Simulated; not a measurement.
Reactions of `CC([SiH3])I`.

Gas-phase electronic energies from the program, PBE0-D4/def2-TZVP geometries. CBS: MP2 limit from def2 TZ/QZ plus the TZ coupled-cluster correction, frozen cores. This one scheme is used for every species. Functionals use def2-TZVPP. Elements past krypton have def2 core potentials. For Ga, I, In outer-core shells are correlated without core-valence functions, which leaves a few kJ/mol of doubt a bond. Scalar relativity is left out up to krypton. Each species was taken in one conformer, which may not be the lowest.

```json
{"reaction": "`CC([SiH3])I` + `[OH][In]([SH])[O][SiH3]` → `[SiH3][O][In]([SH])[O][SiH3]` + `CCI`", "CCSD(T)/CBS(def2) (kJ/mol)": "-106"}
{"reaction": "`CC([SiH3])I` + `BO` → `BOC(C)[SiH3]` + HI", "CCSD(T)/CBS(def2) (kJ/mol)": "58"}
{"reaction": "`CC([SiH3])I` + `N=C1C[SiH2]1` → `[SiH3]/N=C1\\C[SiH2]1` + `CCI`", "CCSD(T)/CBS(def2) (kJ/mol)": "?"}
{"reaction": "`CC([SiH3])I` + `[CH3][Ga]([F])[SH]` → `[CH3][Ga]([SiH3])[SH]` + `CC(F)I`", "CCSD(T)/CBS(def2) (kJ/mol)": "152"}
```

Question: Fill in the missing values. (Best estimate.)

Answer: Computed: `CC([SiH3])I` + `N=C1C[SiH2]1` → `[SiH3]/N=C1\C[SiH2]1` + `CCI`: -38.5 kJ/mol.

Largest T1 diagnostic: 0.016, for `[OH][In]([SH])[O][SiH3]`.

Wall times of runs on species here: PBE0-D4/def2-TZVP vibrational analysis (7 runs), 3.6 s to 2.4 min each. They ran on 2 to 4 threads of various Arm Neoverse and Intel Xeon processors (where recorded). Some shared hosts; development build.
